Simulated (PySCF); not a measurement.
How the method moves the bond dissociation enthalpies of methyldichloroborane

Structure: `CB(Cl)Cl` (CH3BCl2). Optimised structure (Å), atoms numbered from 1:
```
C    -0.7344   -0.1897   -0.0160
B     0.7808    0.1674   -0.0254
Cl    2.0252   -1.0676   -0.0140
Cl    1.3035    1.8442   -0.0194
H    -1.1623    0.1156    0.9552
H    -0.9296   -1.2603   -0.1601
H    -1.2751    0.3917   -0.7797
```

All levels share the PBE0-D3(BJ)/def2-SVP structures and the PBE0-D3(BJ)/def2-SVP thermal terms; only the single-point energies (PySCF) change. Values are bond dissociation enthalpies (298 K, kJ/mol).

| level | C1–H | C1–B2 | time |
| --- | --- | --- | --- |
| LC-ωPBE/def2-TZVP (grid 2) | 388 | 428 | 33 s |
| LC-ωPBE/def2-TZVPD (grid 2) | 388 | 428 | 47 s |
| M06-2X/def2-TZVP | 395 | 438 | – |
| LDA/pcseg-2 (grid 2, guess 1e, max cycle 100, fallback True) | 439 | 498 | 43 s |

Times are wall times for all single points of a level on 1 thread of Arm Neoverse V1, a shared host; the dash marks the run that also made the structures. LC-ωPBE, LDA ran on a slower path of this set-up, which computes the density-fitting integrals anew in every SCF cycle while the other levels store them. So the times needn't show the usual order of cost, and those levels read slower than they are.

The widest spread is that of C1–B2: 70 kJ/mol, from 428 to 498.

Known limits: spin-orbit coupling is left out of the energies, which matters for open shells on the heavier atoms.
